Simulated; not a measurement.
Input file:

```yaml
crystal:
  periodic: [false, false, false]
  atoms:
    - { symbol: Ti, position_ang: [0.0, 0.0, 0.0] }
    - { symbol: O, position_ang: [0.0, 0.0, 2.27] }
    - { symbol: H, position_ang: [-0.9095, -0.2814, 2.6071] }
    - { symbol: F, position_ang: [1.7257, 0.0, -0.6094] }
    - { symbol: F, position_ang: [-0.8619, 1.4933, -0.6094] }
    - { symbol: F, position_ang: [-0.8619, -1.4933, -0.6094] }
    - { symbol: P, position_ang: [1.4196, -2.1558, 0.8577] }
    - { symbol: H, position_ang: [0.6234, -3.3255, 0.7388] }
    - { symbol: H, position_ang: [2.5899, -2.2982, 0.066] }
    - { symbol: H, position_ang: [0.7231, -1.098, 2.0624] }
basis:
  gaussian: { orbitals: def2-SVP }
hamiltonian:
  xc: b3lyp
  dispersion: d4
relax:
  f_tol: 0.15
  max_steps: 25
  restrain:
    - { distance: [0, 6], at: 2.42, k: 30.0 }
    - { distance: [9, 1], at: 1.01, k: 30.0 }
    - { distance: [0, 1], at: 3.12, k: 30.0 }
    - { distance: [9, 6], at: 2.62, k: 30.0 }
```

Launched with:

```bash
$ dft run input.yaml --threads 4 --pin off --max-ram 5120MiB --backend cpu --events-out ev --progress --plain --runs-dir out
```

Hardware: 4 threads of Arm Neoverse V1, on a shared host.

**Question.** Roughly how long does this run take, and how much memory?

**Answer.** 70 s, with a peak of 0.35 GiB, for 21 ionic steps.
